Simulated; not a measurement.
One elementary step

Start structure (C3H10Si, singlet), relaxed at PBE0-D4/def2-TZVP:

```csv
atom,x (Å),y (Å),z (Å)
Si1,1.3207,0.7834,1.0172
C2,-0.0243,-0.5239,0.8905
C3,-1.0948,-0.2668,-0.1698
C4,-0.5550,-0.2555,-1.5901
H5,-1.5907,0.6876,0.0387
H6,0.7089,2.1378,1.1230
H7,2.2291,0.7817,-0.1615
H8,2.1491,0.5428,2.2302
H9,-0.4885,-0.5959,1.8805
H10,0.4571,-1.4933,0.7134
H11,-1.8724,-1.0339,-0.0874
H12,0.1697,0.5491,-1.7413
H13,-1.3579,-0.1159,-2.3173
H14,-0.0508,-1.1970,-1.8261
```

The step: C₃H₁₀Si (CCC[SiH3]) → C₃H₆ (C=CC) + SiH₄; bonds formed: Si1–H5; bonds broken: Si1–C2, C3–H5. Computed with an electronic-structure code (basis: def2-TZVPP and def2-QZVPP); correlated methods freeze the cores. Extrapolation: Hartree–Fock as exp(−7.88 √X), correlation as X^−2.97. Energies below are by CCSD(T) at an estimated basis limit (MP2 extrapolated from triple and quadruple zeta, plus CCSD(T) − MP2 in triple zeta).

**Question.** What are the electronic barrier and the energy of the step, from the start structure to the end structure? (To be estimated.)

**Answer.** The calculation gives: Barrier 329.5 kJ/mol; step energy 115.2 kJ/mol (uphill); reverse barrier, their difference, 214.3 kJ/mol. Barrier and step energy count from the start structure, the reverse barrier from the end structure.

The saddle point: One imaginary mode of 949i cm⁻¹.
| pair | start (Å) | saddle (Å) | end (Å) |
| --- | --- | --- | --- |
| Si1–H5 | 3.07 | 1.59 | 1.48 |
| Si1–C2 | 1.88 | 2.13 | 3.61 |
| C3–H5 | 1.10 | 1.70 | 3.18 |

Zero-point energy (harmonic, PBE0-D4): ZPE is 311.1 kJ/mol at the start and 298.3 kJ/mol at the saddle, so the barrier goes from 329.5 to 316.6 kJ/mol.

T1 diagnostic: at most 0.018.

For scale, one of the runs: CCSD(T)/def2-TZVPP, 275 basis functions, launched by `dft run in.yaml --threads 4 --pin off --events-out ev --progress --plain --max-ram 9574MiB`. Hardware: 4 CPU threads of an Intel Xeon Platinum 8259CL, shared host. Wall time 100 s; peak host memory 7.5 GiB.
